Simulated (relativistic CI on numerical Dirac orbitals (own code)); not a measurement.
**Electric-dipole transitions in No90+**

These numbers are calculated, not measured: Dirac-Coulomb-Breit CI, KLI orbitals optimised for each configuration, model QED, unscaled Slater integrals (own radial code, finite nucleus).

CI space (outside the closed core [Ne]): 3s², 3s3p, 3p², 3s3d, 3d², 3p3d, 3p4s, 3s4s, 3d4s, 3s4p, 3s4d, 3s4f, 3s5s, 3s5p, 4s², 3s5d, 3s5f, 3s5g, 3s6s, 3s6p, 3s6d. Levels of other configurations are missing.

| λ vac (nm) | Lower | Upper | A (s⁻¹) | E lower (Ry) | E upper (Ry) |
| --- | --- | --- | --- | --- | --- |
| 0.14885 | 3s3d ³D3 [13] | 3s5f ³F°4 [70] | 3.42e+14 | 201.802 | 814.018 |
| 0.15555 | 3s3p ³P°1 [3] | 3s4d ³D2 [45] | 3.06e+14 | 19.656 | 605.509 |
| 0.19590 | 3s3p ³P°2 [5] | 3s4d ³D3 [46] | 4.85e+14 | 151.683 | 616.858 |
| 0.19757 | 3s3p ¹P°1 [6] | 3s4d ¹D2 [47] | 4.33e+14 | 155.821 | 617.057 |
| 0.20311 | 3p² ¹D2 [7] | 3s4f ³F°3 [49] | 3.62e+14 | 173.091 | 621.743 |
| 0.20422 | 3s3d ³D1 [9] | 3s4f ³F°2 [48] | 8.71e+14 | 175.229 | 621.439 |
| 0.20525 | 3s3d ³D2 [10] | 3s4f ³F°3 [49] | 6.17e+14 | 177.768 | 621.743 |
| 0.21463 | 3s3d ³D3 [13] | 3s4f ³F°4 [50] | 9.94e+14 | 201.802 | 626.386 |
| 0.21525 | 3s3d ¹D2 [14] | 3s4f ¹F°3 [51] | 9.44e+14 | 203.673 | 627.032 |
| 0.23870 | 3s3p ³P°2 [5] | 3s4s ³S1 [36] | 2.44e+14 | 151.683 | 533.448 |
| 0.44224 | 3s4d ³D2 [45] | 3s5f ³F°3 [69] | 1.67e+14 | 605.509 | 811.568 |
| 0.46213 | 3s4d ¹D2 [47] | 3s5f ¹F°3 [71] | 1.69e+14 | 617.057 | 814.245 |
| 0.46220 | 3s4d ³D3 [46] | 3s5f ³F°4 [70] | 1.77e+14 | 616.858 | 814.018 |
| 0.47147 | 3s4f ³F°2 [48] | 3s5g ³G3 [72] | 2.77e+14 | 621.439 | 814.723 |
| 0.47217 | 3s4f ³F°3 [49] | 3s5g ³G4 [73] | 2.88e+14 | 621.743 | 814.738 |
| 0.48011 | 3s4f ³F°4 [50] | 3s5g ³G5 [74] | 2.94e+14 | 626.386 | 816.190 |
| 0.48152 | 3s4f ¹F°3 [51] | 3s5g ¹G4 [75] | 2.84e+14 | 627.032 | 816.281 |
| 0.57634 | 3s3p ³P°1 [3] | 3s3d ³D2 [10] | 8.03e+13 | 19.656 | 177.768 |
| 0.57676 | 3p3d ³F°2 [11] | 3d² ³F2 [23] | 3.66e+13 | 194.087 | 352.085 |
| 0.57873 | 3s3p ³P°0 [2] | 3s3d ³D1 [9] | 3.11e+13 | 17.770 | 175.229 |
| 0.58033 | 3s3p ³P°2 [5] | 3p² ³P2 [17] | 4.83e+13 | 151.683 | 308.710 |
| 0.58165 | 3p² ¹D2 [7] | 3p3d ³D°2 [19] | 4.04e+13 | 173.091 | 329.761 |
| 0.58245 | 3p² ³P0 [4] | 3p3d ³D°1 [12] | 4.79e+13 | 41.947 | 198.402 |
| 0.58246 | 3s3d ³D3 [13] | 3p3d ³D°3 [27] | 2.68e+13 | 201.802 | 358.253 |
| 0.58313 | 3p3d ³F°3 [16] | 3d² ¹G4 [31] | 3.34e+13 | 223.516 | 379.788 |
| 0.58481 | 3s² ¹S0 [1] | 3s3p ¹P°1 [6] | 6.49e+13 | 0.000 | 155.821 |
| 0.59295 | 3p3d ³D°1 [12] | 3d² ³F2 [23] | 3.42e+13 | 198.402 | 352.085 |
| 0.59443 | 3s3d ³D3 [13] | 3p3d ³F°4 [24] | 4.56e+13 | 201.802 | 355.103 |
| 0.59553 | 3s3d ³D2 [10] | 3p3d ³F°3 [20] | 7.85e+13 | 177.768 | 330.787 |
| 0.59603 | 3s3p ¹P°1 [6] | 3p² ³P2 [17] | 4.70e+13 | 155.821 | 308.710 |

Terms are leading LS components. Brackets give the number of a level in order of energy, since labels repeat. The list gives strong lines, with weight on those to low levels, without lines whose two gauges differ by over a factor of 2.5. Levels whose partners in the same complex of configurations lie outside the list can be far off, and so can their lines. Rates are taken at the computed energies, electric ones in the length gauge.

At this charge energies of transitions that change n are usually good to better than 1 %, and those within a shell (Δn = 0) to a few per cent.

Question: From the table, what is the radiative lifetime of 3s5f ³F°4?

Answer: The listed rates from this level add up to about 5.20e+14 s⁻¹, 100 % of its decay; with all channels τ = 1.92e-15 s.

LS names give the leading component of a level, which can be under half, so a name can repeat, a term be missing and a line seem to break the LS rules.

The calculation behind this took 1.2 s on one thread (processor not recorded).
